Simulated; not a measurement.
Reactions of CH5NO2Si, SMILES `N[Si]1(O)CO1`.

Isolated molecules relaxed with PBE0-D4/def2-TZVP; ΔE leaves out vibrations. CCSD(T)/CBS adds triple-zeta CCSD(T) − MP2 to the extrapolated MP2 energy (def2 sets, frozen cores). This one scheme is used for every species, atoms too. For atomizations the MP2-based limit and the directly extrapolated one differ by several kJ/mol either way, and by 10 to 25 for some Ge, Se and Sn compounds, so smaller differences from it don't rank the levels. No spin–orbit coupling; open shells (•) take unrestricted orbitals. Spin–orbit coupling would lower the free atoms: a little for C, O, Si. One conformer a species, not always the lowest.

(1) Order these by ΔE at CCSD(T)/CBS, lowest first. (An estimate is asked.)
A. `N[Si]1(O)CO1` + H–F → `N[Si]1(F)CO1` + H₂O
B. `N[Si]1(O)CO1` + H–F → `O[Si]1(F)CO1` + NH₃
C. `N[Si]1(O)CO1` → `O=CN[SiH2]O`
D. `N[Si]1(O)CO1` → C• + 5 H• + N• + 2 O• + Si•
E. `N[Si]1(O)CO1` + `[AlH3]` → `N[Si]1([AlH2])CO1` + H₂O
F. `N[Si]1(O)CO1` + HCl → `O[Si]1(Cl)CO1` + NH₃
G. `N[Si]1(O)CO1` + `O[SiH3]` → `O[Si]1(O[SiH3])CO1` + NH₃
H. `N[Si]1(O)CO1` + HCl → `N[Si]1(Cl)CO1` + H₂O

Largest T1 diagnostic: 0.015, for `O=CN[SiH2]O`.

Results:

(1) B (-16.1 kcal/mol), G (-13.3 kcal/mol), A (-8.3 kcal/mol), F (-5.8 kcal/mol), C (-1.5 kcal/mol), H (+1.5 kcal/mol), E (+25.0 kcal/mol), D (+934.2 kcal/mol).

Wall times of runs on species here (2 to 12 atoms): PBE0-D4/def2-TZVP vibrational analysis (10 runs), 0.8 s to 2.4 min each on 2 to 4 threads; PBE0-D4/def2-TZVP relaxation (14 runs), 0.65 to 64 s each on 2 to 4 threads, plus one NVIDIA H100 GPU for one of the runs. They ran on various AMD EPYC, Arm Neoverse and Intel Xeon processors (where recorded). Some hosts and some GPUs were shared, so the times are rough. The program was a development build.
